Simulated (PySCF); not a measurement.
I2Pb, triplet, at the geometry of the source list (the spin is typed, not shown lowest) (core potentials on I, Pb); PBE/def2-SVP, IEF-PCM(tetrahydrofuran) in PySCF.

The PySCF input:
```python
from pyscf import gto, scf, dft, solvent

mol = gto.Mole()
mol.atom = '''
    Pb    0.033200    0.017200    1.135800
    I     1.058200   -1.866100   -0.572800
    I    -1.091400    1.848900   -0.562900
'''
mol.basis = 'def2-svp'
mol.ecp = {'I': 'def2-svp', 'Pb': 'def2-svp'}
mol.charge = 0
mol.spin = 2
mol.verbose = 3
mol.build()

mf = dft.UKS(mol)
mf.xc = 'pbe'
mf = mf.PCM()
mf.with_solvent.method = 'IEF-PCM'
mf.with_solvent.eps = 7.4257
mf.kernel()
```

What the program printed (banner, timings and long lists left out):

```
WARN: PCM is an experimental feature. It is still in testing.
Features and APIs may be changed in the future.

converged SCF energy = -788.305430763877  <S^2> = 2.0022824  2S+1 = 3.0015212
```
